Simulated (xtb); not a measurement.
xtb was given this input:
```
$ xtb mol.xyz --gfn 2 --chrg 1 --uhf 1 --vipea --json

# file mol.xyz
2

P     -0.00000000    -0.00000000    -0.98493774
P      0.00000000     0.00000000     0.98493774
```

Problem. What does this run give for the vertical ionisation energy (with the method's empirical shift), vertical electron affinity (with the method's empirical shift)?

Solution. 
| Quantity | Value |
|---|---|
| vertical ionisation energy (with the method's empirical shift) | 15.42 eV |
| vertical electron affinity (with the method's empirical shift) | 8.68 eV |
